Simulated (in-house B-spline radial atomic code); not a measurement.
Configurations of the einsteinium ion Es³⁺, with energies counted from [Rn] 5f10. Computed with a radial B-spline atomic code at the basis-set limit: Dirac-Hartree-Fock, average of configuration, Fermi nucleus of rms radius 5.85048 fm. Energies include first-order Breit, QED and recoil terms.

Occupations are held fixed; configurations that lie above the ionisation limit could autoionise.

```
                  configuration  E - E(ref) (eV)  highest orbital  its <r> (bohr)
    [Xe] 4f14 5d10 5f11 6s2 6p5           22.769            5f7/2           1.114
                   [Rn] 5f9 8p1           26.288            8p3/2           6.725
                   [Rn] 5f9 8g1           35.129            8g7/2           21.36
[Xe] 4f14 5d10 5f10 6s2 6p5 9s1           49.845            9s1/2           8.864
[Xe] 4f14 5d10 5f10 6s2 6p5 6g1           53.067            6g7/2           10.92
[Xe] 4f14 5d9 5f10 6s2 6p6 10p1           170.38           10p3/2           14.69
[Xe] 4f14 5d9 5f10 6s2 6p6 10g1           173.78           10g7/2           34.82
```

(1) Order these further configurations by energy, lowest first.
A. [Xe] 4f14 5d9 5f10 6s2 6p6 9g1
B. [Rn] 5f9 7d1
C. [Xe] 4f14 5d10 5f10 6s2 6p5 10g1
D. [Xe] 4f14 5d10 5f10 6s2 6p5 6d1
E. [Rn] 5f9 10d1

(2) How far above the reference does [Rn] 5f9 7p1 lie?

(3) How far above the reference does [Xe] 4f14 5d10 5f10 6s2 6p5 7s1 lie?

(4) How far above the reference does [Xe] 4f14 5d9 5f11 6s2 6p6 lie?

Results:

(1) B (24.198 eV), D (30.767 eV), E (34.046 eV), C (56.951 eV), A (173.27 eV).

(2) 16.841 eV; its least bound orbital is 7p3/2 with <r> = 3.84 bohr.

(3) 30.809 eV; its least bound orbital is 7s1/2 with <r> = 3.007 bohr.

(4) 136.57 eV; its least bound orbital is 5f7/2 with <r> = 1.081 bohr.

Timing: 16 timed runs behind this needed 1.9 to 8.3 s of wall time each (median 2.2 s), on one thread (processor not recorded).
